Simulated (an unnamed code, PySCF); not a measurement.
methylenecyclopropane (C$_{4}$H$_{6}$), singlet, at a GFN2-xTB geometry, with bond 7-3 at 2.4 times its length. Base run: CASSCF(6,5)/6-31G run with PySCF.

The PySCF input:
```python
from pyscf import gto, scf, mcscf
import numpy

mol = gto.M(
    atom='''
C    -0.001293   -0.002752    0.320815
C     0.004760   -0.750843   -0.937433
C     0.002744    0.766812   -0.924425
C    -0.006562   -0.013963    1.627915
H    -0.897060   -1.263299   -1.242085
H     0.910337   -1.260961   -1.234780
H     2.172853    2.008917   -1.616915
H    -0.900441    1.282018   -1.220268
H    -0.007627   -0.936362    2.186569
H    -0.010064    0.898719    2.202298
''',
    basis='6-31g',
    charge=0,
    spin=0,
    verbose=4,
)

mf = scf.RHF(mol)
mf.kernel()
mc = mcscf.CASSCF(mf, 5, 6)
mc.fix_spin_(ss=0.0)
mc.kernel()
occ = numpy.linalg.eigvalsh(mc.fcisolver.make_rdm1(mc.ci, mc.ncas, mc.nelecas))[::-1]
ss = mc.fcisolver.spin_square(mc.ci, mc.ncas, mc.nelecas)[0]
print('natural occupations', occ.round(4), ' <S^2>', round(ss, 4))
```

Programs used: unnamed code, PySCF; a row that names a program was run with it.

Variants of this job, named by their change:

```tsv
change	ΔE vs base (kcal/mol)	natural occupations	<S^2> of the state	outcome
base	0.000	2.00 1.91 1.47 0.54 0.09	0.00	converged
active space = 4 electrons, 3 orbitals	19.00	2.00 1.47 0.53	0.00	converged
code = unnamed	0.005	-	-	converged
active space = 4 electrons, 5 orbitals	-0.398	1.91 1.47 0.54 0.08 0.00	0.00	converged
fix_spin_ = off	0.000	2.00 1.91 1.47 0.54 0.09	0.00	converged
conv_tol = 1e-5	0.003	2.00 1.91 1.46 0.54 0.09	0.00	converged
solver = newton	0.000	2.00 1.91 1.47 0.54 0.09	0.00	converged
start = MP2 natural orbitals	-	-	-	not converged
active space = 4 electrons, 6 orbitals	-0.90	1.91 1.47 0.54 0.08 0.00 0.00	0.00	converged
orbitals = fixed (CASCI); correction = SC-NEVPT2	-195.4	2.00 1.96 1.54 0.46 0.04	0.00	converged
correction = SC-NEVPT2	-196.0	2.00 1.91 1.47 0.54 0.09	0.00	converged
```

Active orbitals are taken around the Fermi level unless the row says otherwise; CASSCF can end in different local minima, and two programs can end on different orbitals. State-averaged rows give the lowest state.
